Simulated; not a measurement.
Results of a calculation; reference values are marked as such.
Au53+, configuration [Ar] 3d8.

Code: a radial shooting solver on a logarithmic mesh with Libxc functionals. Model: scalar-relativistic Kohn-Sham, r2SCAN, spin-polarised, spherical densities, finite nucleus; open shells are filled with parallel spins first (spin-orbit coupling, left out, can overturn this in heavy ions); meta-GGA in the generalised Kohn-Sham scheme; Fermi nuclear charge, rms radius 5.4371 fm.

Energy parts (eV):
total: -453734.71
kinetic: 513840.98
electron-nucleus: -1033540.10
Hartree: 72612.15
exchange-correlation: -6647.75

Orbitals (lengths in bohr, moments of r in powers of bohr; <r^-3> diverges for s and p1/2; r(max) is where P^2 peaks):
\begin{tabular}{lrrrrrr}
orbital & occ. & eigenvalue (eV) & <r^-3> & <r> & <r^2> & r(max) \\ \hline
1s up & 1 & -84033.71 & - & 0.01687 & 0.0003933 & 0.01042 \\
1s down & 1 & -84033.70 & - & 0.01687 & 0.0003933 & 0.01042 \\
2s up & 1 & -17417.39 & - & 0.07089 & 0.005953 & 0.06007 \\
2s down & 1 & -17404.26 & - & 0.07086 & 0.005947 & 0.06005 \\
2p up & 3 & -15489.17 & 25670 & 0.06399 & 0.005003 & 0.04971 \\
2p down & 3 & -15478.75 & 25700 & 0.06395 & 0.004996 & 0.04969 \\
3s up & 1 & -6280.821 & - & 0.1784 & 0.03630 & 0.1667 \\
3s down & 1 & -6267.668 & - & 0.1785 & 0.03637 & 0.1668 \\
3p up & 3 & -5713.358 & 6347 & 0.1781 & 0.03667 & 0.1653 \\
3p down & 3 & -5699.822 & 6320 & 0.1783 & 0.03675 & 0.1654 \\
3d up & 5 & -5150.360 & 796.9 & 0.1598 & 0.02960 & 0.1336 \\
3d down & 3 & -5132.637 & 795.0 & 0.1600 & 0.02970 & 0.1338 \\
\end{tabular}

The highest occupied level is 3d down at -5132.6 eV. Spin moment in Bohr magnetons: 2. Summed over all electrons, <r^2> = 0.5727 bohr^2, which gives a Langevin (diamagnetic) susceptibility term of -0.454 x 10^-6 cm^3/mol. The spin density at the nucleus is -44.2 e/bohr^3 (1s -3.5, 2s -171.1, 3s 130.4). The density falls to 0.001 e/bohr^3 at r = 0.59 bohr. The electron density at the nucleus is 2.289e+06 e/bohr^3 (large components only). For comparison, the ionisation energy in NIST's Atomic Spectra Database is 5156 eV (theoretical). In exact Kohn-Sham theory the highest level is minus the ionisation energy, but local and semilocal functionals leave it too shallow, through self-interaction and a potential that decays too fast; potentials with the right tail come closer.

Run time: the run behind this took 0.14 s of wall time on one thread (processor not recorded).
